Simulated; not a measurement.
Reactions of CH8O2Si2 (`OC([SiH3])O[SiH3]`).

Isolated molecules relaxed with PBE0-D4/def2-TZVP; ΔE leaves out vibrations. CCSD(T)/CBS is the MP2 limit (def2-TZVPP, def2-QZVPP) plus CCSD(T) − MP2 in def2-TZVPP, frozen cores. DFT in def2-TZVPP. For Br, Ga outer-core shells are correlated without core-valence functions, which leaves a few kJ/mol of doubt a bond. Scalar relativity is left out up to krypton. Each species was taken in one conformer, which may not be the lowest.

```
                                                                            reaction  r2SCAN-D4 (kJ/mol)  PBE-D4 (kJ/mol)
                       `OC([SiH3])O[SiH3]` + `ClCBr` → `[SiH3]C(Cl)Br` + `OCO[SiH3]`                 -11               -9
`OC([SiH3])O[SiH3]` + `[OH][Ga]([OH])[Cl]` → `[OH][Ga]([Cl])[O][SiH3]` + `OCO[SiH3]`                -115              -99
                       `OC([SiH3])O[SiH3]` + `OC(O)O` → `OC(O)O[SiH3]` + `OCO[SiH3]`                -103              -90
             `OC([SiH3])O[SiH3]` + `OBN[SiH3]` → `OBN([SiH3])[SiH3]` + `OC(O)[SiH3]`                  38               33
                                            `OC([SiH3])O[SiH3]` → `C[SiH](O)O[SiH3]`                -396             -367
```

Q: Give the CCSD(T)/CBS values in the same order. (Best estimate.)

A: The calculation gave: -16, -119, -106, 35, -403 kJ/mol.

Largest T1 diagnostic: 0.013, for `[OH][Ga]([OH])[Cl]`.

Wall times of runs on species here (5 to 13 atoms): PBE-D4/def2-TZVPP single point (12 runs), 0.85 to 4 s each on 2 to 4 threads, plus one NVIDIA H100 GPU for one of the runs; PBE0-D4/def2-TZVP vibrational analysis (6 runs), 15 s to 2.6 min each on 2 to 4 threads. They ran on various AMD EPYC, Arm Neoverse and Intel Xeon processors (where recorded). Some hosts and some GPUs were shared, so the times are rough. The program was a development build.
